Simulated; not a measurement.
Molecule: C2H9OSi2, net charge 0, doublet state. It need not be the lowest isomer of its formula. 
Geometry from a B3LYP-D3(BJ)/def2-TZVP optimisation:
SMILES: C[Si](C)(O)[SiH2]
```xyz
14

C      1.6620    -0.8648    -0.7564
Si     0.0418    -0.3673     0.0541
C     -1.3741    -1.2466    -0.8022
O      0.0868    -0.7277     1.6778
Si    -0.3246     1.9421    -0.0143
H      1.8165    -1.9460    -0.6820
H      2.5107    -0.3660    -0.2859
H      1.6620    -0.6035    -1.8169
H     -2.3267    -1.0190    -0.3212
H     -1.2313    -2.3305    -0.7765
H     -1.4427    -0.9449    -1.8502
H      0.4520    -1.5765     1.9405
H     -0.6798     2.4488    -1.3684
H      0.7763     2.7800     0.5316
```
Charge 0, spin multiplicity 2.

Quantity: atomisation energy (electronic, to ground-state atoms); the coupled-cluster value holds the core correlation from cc-pwCVTZ, in kcal/mol. Correlated levels leave the core frozen unless marked. UHF or UKS for open shells. No spin-orbit coupling. Non-relativistic. CBS marks a two-point X^-3 extrapolation of the correlation energy; Hartree-Fock from the larger set.

Level to compare with: CCSD(T)/CBS(cc-pV(T+d)Z,cc-pV(Q+d)Z) plus the core term, 1194.1 kcal/mol. It is a level with limits of its own, and the differences hold the functionals' basis error too.

**Question.** Rank these functionals by how close they come to CCSD(T)/CBS(cc-pV(T+d)Z,cc-pV(Q+d)Z), closest first: r2SCANh/def2-TZVPD; B3LYP/def2-TZVPD; PBE0/def2-TZVPD; r2SCAN0/def2-TZVPD.

**Answer.** r2SCANh/def2-TZVPD (hybrid meta-GGA, 1185.9 kcal/mol, difference -8.2), PBE0/def2-TZVPD (global hybrid, 1179.7 kcal/mol, difference -14.4), r2SCAN0/def2-TZVPD (hybrid meta-GGA, 1178.5 kcal/mol, difference -15.6), B3LYP/def2-TZVPD (global hybrid, 1175.0 kcal/mol, difference -19.1)
